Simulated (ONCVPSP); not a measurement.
## Pseudopotentials across the periodic table

Generated with ld1.x 7.5 (TM, RRKJ, ultrasoft, PAW), atompaw 4.2 or ONCVPSP 4.0.1. The cutoff is in Ry: for ld1.x and atompaw files where the sum of valence levels is converged to 10 mRy in a Bessel basis, for ONCV files where the hardest occupied wave has 1 mHa per electron of residual kinetic energy. The error is the largest all-electron minus pseudo excitation energy over each file’s own test configurations (ionisations up to +4, promotions, holes and added fractions of an electron), all of which were solved. The labels leave out finer settings (local radius, basis sizes, second energies), which also bear on the numbers. Spin-polarised tests are not counted. The rows are a selection from randomly drawn settings: files with unsolved tests, undetermined cutoffs or missed reference levels are left out.

A true bound ghost makes a file unfit for plane-wave use even where its test errors are small: the radial tests pick states by their node count and pass the ghost by.

| element | potential | cutoff (Ry) | largest error (meV) | bound ghosts |
| --- | --- | --- | --- | --- |
| C | ONCV, LDA (Perdew-Zunger), scalar-relativistic, rc 1.20/1.55/1.15 (spd), local smoothed, core correction yes, reference 2s1 2p3, qcut 4.5/4.9/9.6, projectors 1/2/2 | 112 | +376 | none |
| P | ONCV, LDA (Perdew-Zunger), non-relativistic, rc 0.75/0.95/1.05 (spd), local smoothed, core correction yes, reference 2s2 2p6 3s1 3p4, qcut 19.3/12.5/10.5, projectors 2/2/2 | 210 | +6.6 | none |
| Fe | ONCV, LDA (Perdew-Wang 92), scalar-relativistic, rc 1.15/0.85/1.15 (spd), local smoothed, core correction yes, reference 3s2 3p6 3d6, qcut 8/10.4/13, projectors 2/2/2 | 136 | -113 | none |
| Zr | ONCV, LDA (Perdew-Zunger), scalar-relativistic, rc 1.70/1.45/1.95/1.80 (spdf), local smoothed, core correction yes, reference 4s2 4p6 4d2 5s1, qcut 6.9/6/4.9/6.8, projectors 2/2/2/2 | 36 | +4.5 | none |
| Po | ONCV, PBE, scalar-relativistic, rc 1.35/1.75/1.60 (spd), local smoothed, core correction yes, reference 5s2 5p6 5d10 6s2 6p4, qcut 9.9/9.9/9.3, projectors 2/2/2 | 82 | -28 | none |

Q: Fill in the row for Bi: ONCV, BLYP, scalar-relativistic, rc 1.80/2.45/2.65 (spd), local smoothed, core correction yes, reference 6s2 6p3, qcut 3.1/2.3/3.5, projectors 2/2/2.

A: cutoff 37 Ry, largest error -762 meV, bound ghosts: none.

Q: Fill in the row for Pt: ONCV, PBE, scalar-relativistic, rc 1.65/1.55/2.35/0.75 (spdf), local smoothed, core correction no, reference 4f13.5 5s2 5p6 5d9.5 6s1, qcut 8.5/8.7/7.4/19.8, projectors 2/2/2/3.

A: cutoff 493 Ry, largest error -152 meV, bound ghosts: s, p, d.

Q: Fill in the row for Ba: ONCV, PBE, scalar-relativistic, rc 2.55/2.45/2.45 (spd), local d, core correction yes, reference 5s2 5p6 6s2, qcut 4/4.6/4.6, projectors 3/2/0.

A: cutoff 14 Ry, largest error -3.7 meV, bound ghosts: none.

Timing: 8 timed runs behind this took 3.3 to 6.7 s of wall time each (median 5.3 s), on one thread (processor not recorded).
